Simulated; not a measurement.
Es39+, configuration [Kr] 4d10 4f13.5 5f0.5 (fractional occupations, a model configuration).

Calculated with a radial shooting solver on a logarithmic mesh with Libxc functionals: scalar-relativistic Kohn-Sham, r2SCAN, spin-polarised, spherical densities, finite nucleus; open shells are filled with parallel spins first (spin-orbit coupling, left out, can overturn this in heavy ions); meta-GGA in the generalised Kohn-Sham scheme; Fermi nuclear charge, rms radius 5.85 fm (estimated from 0.836 A^(1/3) + 0.57 fm).

Energy parts (eV):
part                       energy
total                  -897996.10
kinetic                1095195.37
electron-nucleus      -2222648.34
Hartree                 242673.79
exchange-correlation    -13216.92

Orbitals (lengths in bohr, moments of r in powers of bohr; r(90%) holds 90 % of the orbital's charge):
orbital	occ.	eigenvalue (eV)	r(90%)
1s down	1	-140529.3	0.0228
1s up	1	-140529.3	0.0228
2s up	1	-28186.41	0.0802
2s down	1	-28186.39	0.0802
2p up	3	-23024.13	0.0798
2p down	3	-23024.11	0.0798
3s up	1	-8278.474	0.194
3s down	1	-8277.165	0.194
3p up	3	-6862.845	0.206
3p down	3	-6861.425	0.206
3d up	5	-5772.756	0.194
3d down	5	-5771.665	0.194
4s up	1	-3130.545	0.400
4s down	1	-3129.057	0.400
4p up	3	-2660.006	0.436
4p down	3	-2658.667	0.436
4d up	5	-2236.962	0.455
4d down	5	-2235.509	0.455
4f up	7	-1815.086	0.447
4f down	6.5	-1813.189	0.446
5s up	0	-1566.351	0.730
5s down	0	-1563.083	0.728
5p up	0	-1385.395	0.793
5p down	0	-1381.251	0.792
5d up	0	-1210.239	0.849
5d down	0	-1205.521	0.848
5f up	0.5	-1038.389	0.896
5f down	0	-1033.430	0.895
6f up	0	-688.5892	1.42

The highest occupied level is 5f up at -1038.4 eV. The configuration is held as typed, so some empty levels lie below it. Spin moment in Bohr magnetons: 1. Summed over all electrons, <r^2> = 3.853 bohr^2, which gives a Langevin (diamagnetic) susceptibility term of -3.05 x 10^-6 cm^3/mol. The spin density at the nucleus is -13.70 e/bohr^3 (1s 0.08, 2s -3.20, 3s -54.71, 4s 44.14). The electron density at the nucleus is 1.252e+07 e/bohr^3 (large components only).

The calculation behind this took 0.25 s (wall time) on one thread (processor not recorded).
